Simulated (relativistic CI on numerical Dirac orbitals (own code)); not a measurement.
# Pa71+: q coefficients and field-shift factors

These numbers are calculated, not measured: Dirac-Coulomb-Breit CI, separate exchange-only KLI orbitals for each configuration, derivatives by finite differences, unscaled Slater integrals, QED left out (own radial code, finite nucleus).

Configuration list (outside the closed core [Ne]): 3s2 3p6 3d2, 3s2 3p5 3d3, 3s 3p6 3d3, 3s2 3p6 3d 4s, 3s2 3p6 3d 4p, 3s2 3p6 4s2. Double excitations out of closed p, d and f shells are left out; levels of such configurations are missing from the list, as are those of other unlisted configurations, and high levels can miss mixing partners.

With x = (α/α₀)² − 1 an excitation energy changes as ω = ω₀ + qx; K = 2q/ω₀ is the relative enhancement. Terms are leading LS components, so labels can repeat. The field-shift factor is F = δν/δ⟨r²⟩ for the transition from the lowest level.

Lowest level 3s2 3p6 3d2 3F_2.

```
            Level  ω₀ (cm⁻¹)   q (cm⁻¹)  F (GHz/fm²)
 3s2 3p6 3d2 3P_0     266617      32610          4.3
 3s2 3p6 3d2 3F_3    1563629  1.652e+06          108
 3s2 3p6 3d2 3P_2    1675305  1.655e+06          106
 3s2 3p6 3d2 1G_4    1709934  1.645e+06          109
 3s2 3p6 3d2 3P_1    1735185  1.674e+06          107
3s2 3p5 3d3 3D°_2    2924820     283200         98.9
3s2 3p5 3d3 3P°_1    2996776     312000          101
3s2 3p5 3d3 3P°_0    3026497     298000          101
3s2 3p5 3d3 3F°_3    3030662     273300         99.8
 3s2 3p6 3d2 3F_4    3211146  3.301e+06          216
 3s2 3p6 3d2 1D_2    3309441   3.32e+06          215
 3s2 3p6 3d2 1S_0    3572682  3.327e+06          222
3s2 3p5 3d3 5F°_3    4384773   1.92e+06          205
```

At this charge energies of transitions that change n are usually good to better than 1 %, and those within a shell (Δn = 0) to a few per cent.

**Question.** Which transition from the lowest level has the largest |K|?

**Answer.** 3s2 3p6 3d2 3F_3 at 1563629 cm⁻¹, K = 2.11.
